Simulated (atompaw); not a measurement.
Plane-wave convergence, PAW (atompaw) potential for Cu (Z = 29)

- Element: copper
- Generator: atompaw 4.2.0.5
- Type: PAW
- Functional: PBE
- Relativity: scalar-relativistic
- Frozen core: [Ar]
- Valence charge: 11
- Reference configuration: 3d10 4s1 4p0
- Partial waves: 4s (bound): rc 3.00 bohr; 4s channel at 0.05 Ry: rc 3.00 bohr; 4p (bound, empty): rc 3.00 bohr; 4p channel at 0.25 Ry: rc 3.00 bohr; 3d (bound): rc 1.25 bohr; 3d channel at 2.45 Ry: rc 1.25 bohr
- Local potential: vpsmatchnc scheme with l = 3 at 0.5 Ry, radius 2.00 bohr
- Core correction: smooth core density matched at 1.90 bohr
- Augmentation charge: sinc compensation charge, radius 2.90 bohr; PAW radius 3.00 bohr; waves and projectors: custom rrkj gramschmidtortho

The pseudo-atom Hamiltonian at the reference potential is diagonalised in spherical Bessel functions j_l(qr) that vanish at 20 bohr, with q² up to the cutoff. All-electron valence levels (Ry): 4s -0.3388, 4p -0.0512, 3d -0.3703.

**Question.** How do the lowest levels (Ry) of each channel move with the cutoff, and are there ghosts?

**Answer.**

```json
{"cutoff (Ry)": "8", "s #1": "-0.3388", "s #2": "0.0080", "p #1": "-0.0511", "p #2": "0.0553", "d #1": "0.0626", "d #2": "0.1505", "f #1": "0.1119", "Σ f·Δε (mRy)": "4330.1"}
{"cutoff (Ry)": "18", "s #1": "-8.9955", "s #2": "-0.3388", "p #1": "-0.0511", "p #2": "0.0553", "d #1": "0.0611", "d #2": "0.1382", "f #1": "0.1119", "Σ f·Δε (mRy)": "4314.8"}
{"cutoff (Ry)": "40", "s #1": "-18.8590", "s #2": "-0.3388", "p #1": "-0.0511", "p #2": "0.0553", "d #1": "-0.3027", "d #2": "0.0641", "f #1": "0.1119", "Σ f·Δε (mRy)": "676.8"}
{"cutoff (Ry)": "60", "s #1": "-19.0365", "s #2": "-0.3388", "p #1": "-0.0511", "p #2": "0.0553", "d #1": "-0.3668", "d #2": "0.0639", "f #1": "0.1119", "Σ f·Δε (mRy)": "36.0"}
{"cutoff (Ry)": "110", "s #1": "-19.0565", "s #2": "-0.3388", "p #1": "-0.0511", "p #2": "0.0553", "d #1": "-0.3702", "d #2": "0.0639", "f #1": "0.1119", "Σ f·Δε (mRy)": "1.8"}
{"cutoff (Ry)": "180", "s #1": "-19.0573", "s #2": "-0.3388", "p #1": "-0.0511", "p #2": "0.0553", "d #1": "-0.3704", "d #2": "0.0639", "f #1": "0.1119", "Σ f·Δε (mRy)": "0.2"}
{"cutoff (Ry)": "400", "s #1": "-19.0576", "s #2": "-0.3388", "p #1": "-0.0511", "p #2": "0.0553", "d #1": "-0.3704", "d #2": "0.0639", "f #1": "0.1119", "Σ f·Δε (mRy)": "0.0"}
```

Result: ghost state, extra bound levels that the all-electron valence spectrum of the same l lacks: s at -259.3 eV (a true bound ghost makes a file unfit for plane-wave use); 10 mRy is reached at 80 Ry and 1 mRy at 140 Ry.

The atompaw run behind this needed 9.6 s (wall time) on one thread (processor not recorded).
